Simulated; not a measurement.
Problem. The mean radii <r> (bohr) of the occupied orbitals of an atom or ion are listed with their occupations. All-electron calculation, Dirac Kohn-Sham, PBE, spin-unpolarised, spherical densities, point nucleus. Program: a radial shooting solver on a logarithmic mesh with Libxc functionals.

orbital  occ.      <r>
1s1/2       2  0.01432
2s1/2       2  0.05941
2p1/2       2  0.04832
2p3/2       4  0.05815
3s1/2       2   0.1545
3p1/2       2   0.1455
3p3/2       4   0.1632
3d3/2       4   0.1410
3d5/2       6   0.1463
4s1/2       2   0.3374
4p1/2       2   0.3365
4p3/2       4   0.3724
4d3/2       4   0.3710
4d5/2       6   0.3819
4f5/2       6   0.3761
4f7/2       8   0.3817
5s1/2       2   0.7148
5p1/2       2   0.7480
5p3/2       4   0.8281
5d3/2       4   0.9450
5d5/2       6   0.9746
6s1/2       2    1.603
6p1/2       2    1.810
6p3/2       4    2.051
7s1/2       2    4.357
6d3/2       1    3.468

Name the element and its charge. Open shells, if any, fill j = l - 1/2 first.

Solution. Z = 89, actinium, charge 0: Ac in [Rn] 6d1 7s2. The 1s radius gives Z: for a bare nucleus <r> = (2 gamma + 1)/(2Z) with gamma = sqrt(1 - (Z/c)^2), 0.01416 bohr for Z = 89, and screening makes it slightly larger (0.01432 here). The occupations add up to 89, and the charge is Z minus that.

Run time: the calculation behind this took 0.31 s on one thread (processor not recorded).
